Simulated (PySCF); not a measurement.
dithiopyranylidene (C10H8S2), SMILES C1=CC(=C2C=CSC=C2)C=CS1. Atoms are numbered in the order given.

```xyz
20

C      0.0000    -1.3356     2.8223
C      0.0000    -1.2332     1.4748
C      0.0000     0.0000     0.6988
C      0.0000     0.0000    -0.6988
C      0.0000    -1.2332    -1.4748
C      0.0000    -1.3356    -2.8223
S      0.0000     0.0000    -3.9564
C      0.0000     1.3356    -2.8223
C      0.0000     1.2332    -1.4748
C      0.0000     1.2332     1.4748
C      0.0000     1.3356     2.8223
S      0.0000     0.0000     3.9564
H      0.0000    -2.3123     3.3113
H      0.0000    -2.1828     0.9397
H      0.0000    -2.1828    -0.9397
H      0.0000    -2.3123    -3.3113
H      0.0000     2.3123    -3.3113
H      0.0000     2.1828    -0.9397
H      0.0000     2.1828     0.9397
H      0.0000     2.3123     3.3113
```
Charge 0, spin multiplicity 1.

Coordinates come from a B3LYP-D3(BJ)/def2-SVP optimisation.

Two levels are set side by side: PBE/pcSseg-1 (PySCF) and PBE0/pcSseg-1 (PySCF). GIAO shifts against H2S (³³S), TMS (¹H), TMS (¹³C) at the same level; non-relativistic, no solvent, atoms listed together averaged. Differences are taken from unrounded values.

| quantity | PBE0 | PBE | PBE minus PBE0 |
|---|---|---|---|
| δ(¹³C) of C1, C6, C8, C11 (ppm) | 128.9 | 125.1 | -3.8 |
| δ(¹³C) of C2, C5, C9, C10 (ppm) | 130.5 | 128.3 | -2.2 |
| δ(¹³C) of C3, C4 (ppm) | 122.1 | 119.9 | -2.2 |
| δ(³³S) of S7, S12 (ppm) | 309.5 | 331.8 | 22.2 |
| δ(¹H) of H13, H16, H17, H20 (ppm) | 6.06 | 5.87 | -0.19 |
| δ(¹H) of H14, H15, H18, H19 (ppm) | 6.76 | 6.64 | -0.12 |

Rough cost on one machine, each run with all the roots and properties that it gave: PBE0 against PBE within a factor of 2.
